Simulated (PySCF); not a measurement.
C7H13P.
SMILES: `CC#CPCC(C)C`

The calculation used TDDFT wB97X-D/def2-SVPD, vertical, gas phase, core orbitals frozen in the response (PySCF). Geometry: PBE0-D3(BJ)/def2-SVP, one conformer, isolated molecule. Torsions of this conformer, `[CH3:1][C:2]#[C:3][PH:4][CH2:5][CH:6]([CH3:7])[CH3:8]`: C3–P4–C5–C6 -92°, P4–C5–C6–C7 61°.

Computed states:

| state | E (eV) | f |
| --- | --- | --- |
| S1 | 5.27 | 0.020 |
| S2 | 5.96 | 0.032 |
| S3 | 6.44 | 0.014 |
| S4 | 6.47 | 0.0082 |
| S5 | 6.86 | 0.221 |
| S6 | 6.98 | 0.036 |
| S7 | 7.32 | 0.041 |
| S8 | 7.34 | 0.034 |
| S9 | 7.55 | 0.138 |
| S10 | 7.71 | 0.331 |

Each state is given a Gaussian of 0.3 eV full width at half maximum, with ε(max) = 2.175×10⁸ f / Δν̃ (Δν̃ the width in cm⁻¹). The width is an assumption, not a result. The curve ends short of the highest state used, and states not computed would add to its high-energy end.

**Question.** What does the envelope look like, and where are its maxima?

**Answer.** 
```tsv
λ (nm)	ε (L mol⁻¹ cm⁻¹)
174.3	6369
177.2	14849
180.0	22015
182.9	17027
185.8	7207
188.6	2842
191.5	2196
194.3	1766
197.2	984
200.1	772
202.9	1452
205.8	2493
208.6	2823
211.5	2133
214.4	1098
217.2	417
220.1	139
222.9	148
225.8	392
228.7	867
231.5	1404
234.4	1745
237.2	1673
240.1	1255
243.0	749
245.8	371
248.7	148
251.6	49
254.4	14
257.3	3
```

Maxima: 235 nm (5.27 eV), ε about 1800, made up of S1 (100%); 208 nm (5.96 eV), ε about 2800, made up of S2 (100%); 180 nm (6.88 eV), ε about 22000, made up of S5 (89%) and S6 (11%) (ε in L mol⁻¹ cm⁻¹; maxima over ε = 5, shares over 10%).

**Question.** What would ε be at 6.88 eV, the highest of these maxima, with half the width (0.15 eV)?

**Answer.** About 40200 L mol⁻¹ cm⁻¹ against 22100, a factor of about 1.8; a lone state at its own centre would give exactly 2.

**Question.** Coming from long wavelengths, where does ε first pass 100 L mol⁻¹ cm⁻¹?

**Answer.** At about 250 nm (4.96 eV), 0.30 eV below S1.

**Question.** On this curve, what absorbance would a 10⁻³ mol/L sample give at 248 nm over a 1 cm path?

**Answer.** 248 nm is 4.999 eV, where ε is about 190 L mol⁻¹ cm⁻¹, so A = ε c l ≈ 0.19 (Beer–Lambert, with the gas-phase spectrum and the assumed width).

The vertical ionisation energy (ΔSCF) is 8.37 eV, 0.66 eV above S10.

Hardware: one thread, Arm Neoverse V1 (aarch64), no GPU, shared host with 32 logical CPUs at a one-minute load of 30. Cost: 4.5 min wall (grids of density and orbitals included), 1.3 GiB resident at most.
